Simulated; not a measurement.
Exchange energies: the exact (Fock) value of the Kohn-Sham orbitals and density-functional approximations, as 100 (|E| - |E exact|)/|E exact|, negative where the magnitude is too small. Species: K [Ar] 4s1; Pd [Kr] 4d10; Ac3+ [Rn]. All-electron calculation, non-relativistic Kohn-Sham, exchange-only B88, spin-polarised, spherical densities, point nucleus. Program: a radial shooting solver on a logarithmic mesh with Libxc functionals. Every spin shell is full or empty, so the densities are truly spherical. Functionals are evaluated on that one density, not self-consistently.

| functional | K | Pd | Ac3+ |
|---|---|---|---|
| exact (hartree) | -32.6316 | -138.892 | -407.900 |
| LDA | -7.49 | -4.95 | -3.68 |
| RPBE | -0.04 | -0.15 | -0.27 |
| WC | -1.47 | -0.82 | -0.64 |
| EV93 | +0.92 | -0.17 | -0.59 |
| APBE | +0.56 | +0.41 | +0.18 |
| r2SCAN | +0.01 | -0.04 | -0.24 |
| MS2 | +0.02 | -0.50 | -0.71 |
| Tao-Mo | -0.22 | -0.72 | -0.87 |

Cost: 3 timed runs behind this needed 0.23 to 0.45 s of wall time each, on one thread (processor not recorded).
